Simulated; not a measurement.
Reactions of CH$_{7}$NSiZn (`[CH3][Zn][SiH2]N`).

Program: an electronic-structure code. Geometries: PBE0-D4/def2-TZVP. ΔE: electronic, gas phase. CCSD(T)/CBS adds triple-zeta CCSD(T) − MP2 to the extrapolated MP2 energy (def2 sets, frozen cores). This one scheme is used for every species. def2 core potentials past Kr. For Te outer-core shells are correlated without core-valence functions, which leaves a few kJ/mol of doubt a bond. Scalar relativity is left out up to krypton. Each species was taken in one conformer, which may not be the lowest. Close contacts that the SMILES don't draw, and that count in the energies: Cl···Zn 2.90 Å in `[CH3][Zn][S][Si](Cl)(Cl)Cl`.

**Question.** Order these by ΔE at CCSD(T)/CBS, lowest first. (Best estimate.)
A. `[CH3][Zn][SiH2]N` + `N=COCN` → `[CH3][Zn][O]C=N` + `NC[SiH2]N`
B. `[CH3][Zn][SiH2]N` → `C[SiH2][Zn][NH2]`
C. `[CH3][Zn][SiH2]N` + `CCCF` → `N[SiH2]CF` + `C[CH2][Zn][CH3]`
D. `[CH3][Zn][SiH2]N` + `C=CS[Si](Cl)(Cl)Cl` → `[CH3][Zn][S][Si](Cl)(Cl)Cl` + `C=C[SiH2]N`
E. `[CH3][Zn][SiH2]N` + H–F → `N[SiH2]F` + `[CH3][ZnH]`
F. `[CH3][Zn][SiH2]N` + `NB(O)[TeH]` → `N[SiH2]B(N)O` + `[CH3][Zn][TeH]`
G. `[CH3][Zn][SiH2]N` + CH₃OH → `C[O][Zn][CH3]` + `N[SiH3]`
H. `[CH3][Zn][SiH2]N` + `CC=N` → `C[SiH2]N` + `[CH3][Zn][CH]=N`

**Answer.** D (-173.0 kJ/mol), E (-143.9 kJ/mol), A (-112.5 kJ/mol), F (-66.8 kJ/mol), G (-32.3 kJ/mol), B (-1.8 kJ/mol), H (+12.3 kJ/mol), C (+34.1 kJ/mol).

Largest T1 diagnostic: 0.016, for `[CH3][Zn][O]C=N`.

Wall-clock times of runs on species here: PBE0-D4/def2-TZVP vibrational analysis (19 runs), 1.2 s to 5.3 min each. They ran on 2 to 4 threads of various AMD EPYC, Arm Neoverse and Intel Xeon processors (where recorded), plus one NVIDIA H100 GPU for 3 of the runs. Some shared hosts and GPUs; development build.
